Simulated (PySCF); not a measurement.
C₈H₉F₃.
Numbering: `[F:1][C:2]([F:3])=[C:4]([F:5])[C@@H:6]1[CH2:7][C@@H:8]2[CH2:9][CH2:10][C@H:11]12`

Geometry (PBE0-D3(BJ)/def2-SVP, Å), atoms numbered from 1 in this order:
```
atom  x, y, z in Å
F1     3.776    1.431    0.412
C2     2.966    0.508   -0.038
F3     3.604   -0.604   -0.328
C4     1.649    0.656   -0.193
F5     1.120    1.845    0.137
C6     0.712   -0.375   -0.693
C7    -0.448    0.099   -1.613
C8    -1.473   -0.589   -0.691
C9    -2.067    0.316    0.407
C10   -0.918   -0.084    1.364
C11   -0.326   -1.004    0.278
H12    1.306   -1.164   -1.172
H13   -0.562    1.191   -1.687
H14   -0.390   -0.312   -2.630
H15   -2.147   -1.318   -1.162
H16   -2.128    1.383    0.145
H17   -3.059   -0.007    0.755
H18   -0.267    0.731    1.710
H19   -1.261   -0.641    2.248
H20   -0.123   -2.045    0.568
```

NICS = −σ at a ghost point: NICS(0) at the centroid of the ring atoms, NICS(1) 1 Å to either side along the normal of their mean plane, zz for the tensor component along that normal. Level: GIAO PBE0/pcSseg-1 (PySCF, non-relativistic, gas phase) on the PBE0-D3(BJ)/def2-SVP geometry, one conformer.

Ring bond lengths (Å), with Mayer bond orders in brackets: C6–C7 1.554 (1.01), C7–C8 1.541 (1.01), C8–C11 1.558 (0.96), C11–C6 1.555 (0.96); C8–C9 1.541 (1.01), C9–C10 1.548 (1.05), C10–C11 1.541 (1.02), C11–C8 1.558 (0.96).

Task: What do the NICS probes read (ppm)?

Result: 
```tsv
ring	type	NICS(0)	NICS(1), two faces	NICS(1)zz, two faces	rms pucker (Å)	centre to ring atoms, mean (Å)
C6–C7–C8–C11	4-membered carbocycle; formal bonds all single	1.7	2.3 / 0.0	8.0 / 2.7	0.02	1.10
C8–C9–C10–C11	4-membered carbocycle; formal bonds all single	3.0	0.3 / 2.4	3.4 / 6.0	0.00	1.09
```

Task: What do they say, and how far can they be read as aromaticity?

Result: 
- C6–C7–C8–C11: mean NICS(1)zz 5.4 ppm, deshielded. C6, C7, C8, C11 have four or more neighbours, so the value isn't read as a sign of a π ring current. The two faces differ by 5.3 ppm, so no symmetry operation interchanges them.
- C8–C9–C10–C11: mean NICS(1)zz 4.7 ppm, deshielded. C8, C9, C10, C11 have four or more neighbours; no verdict on aromaticity is drawn.

Task: List the ring angles and the Hirshfeld charges of the ring atoms.

Result: 
- C6–C7–C8–C11: C6 89.7° (-0.039 e), C7 90.4° (-0.072 e), C8 90.1° (-0.028 e), C11 89.7° (-0.029 e); sum 359.9° against 360° for a flat convex ring.
- C8–C9–C10–C11: C8 89.8° (-0.028 e), C9 90.2° (-0.071 e), C10 90.2° (-0.076 e), C11 89.8° (-0.029 e); sum 360.0° against 360° for a flat convex ring.

Task: What are the shieldings of the ring atoms and their hydrogens in the same run (means over atoms taken as equivalent)?

Result: 
| atoms | environment | σ isotropic (ppm) | principal values of the symmetric part, first atom (ppm) |
| --- | --- | --- | --- |
| C6 | allylic carbon | 151.2 | 135.1, 157.2, 161.2 |
| C7 | four-membered-ring carbon | 153.0 | 139.3, 145.1, 174.6 |
| C8 | sp3 carbon at a ring junction | 152.3 | 140.7, 145.6, 170.6 |
| C9 | four-membered-ring carbon | 154.8 | 139.4, 152.8, 172.3 |
| C10 | four-membered-ring carbon | 161.7 | 151.7, 155.8, 177.7 |
| C11 | sp3 carbon at a ring junction | 144.2 | 128.3, 135.4, 168.7 |
| H12 | methine hydrogen | 28.08 | 23.6, 28.1, 32.5 |
| H13 | methylene hydrogen | 28.90 | 25.9, 28.0, 32.8 |
| H14 | methylene hydrogen | 28.61 | 25.2, 26.2, 34.4 |
| H15 | methine hydrogen | 28.84 | 24.5, 28.1, 33.9 |
| H16 | methylene hydrogen | 29.27 | 26.0, 27.6, 34.1 |
| H17 | methylene hydrogen | 28.80 | 25.6, 26.2, 34.6 |
| H18 | methylene hydrogen | 28.75 | 24.4, 29.5, 32.3 |
| H19 | methylene hydrogen | 29.01 | 25.6, 26.6, 34.9 |

The list is cut; further classes of hydrogen are left out.

Task: How do the values depend on the level or the medium?

Result: 
```tsv
level	NICS(0), C6–C7–C8–C11	mean NICS(1)zz, C6–C7–C8–C11	NICS(0), C8–C9–C10–C11	mean NICS(1)zz, C8–C9–C10–C11
PBE0/pcSseg-1, gas	1.7	5.4	3.0	4.7
mPW1PW91/pcSseg-2, gas	1.6	5.8	2.9	5.1
```

The geometry is the same throughout.

Wall times with 20 atoms in the input: PBE0/pcSseg-1 NMR shielding, 37 s; mPW1PW91/pcSseg-2 NMR shielding, 2.4 min. They ran on 2 threads of Intel Xeon Platinum 8259CL. This isn't a like-for-like benchmark. The machines were shared with other jobs, which can slow a run.
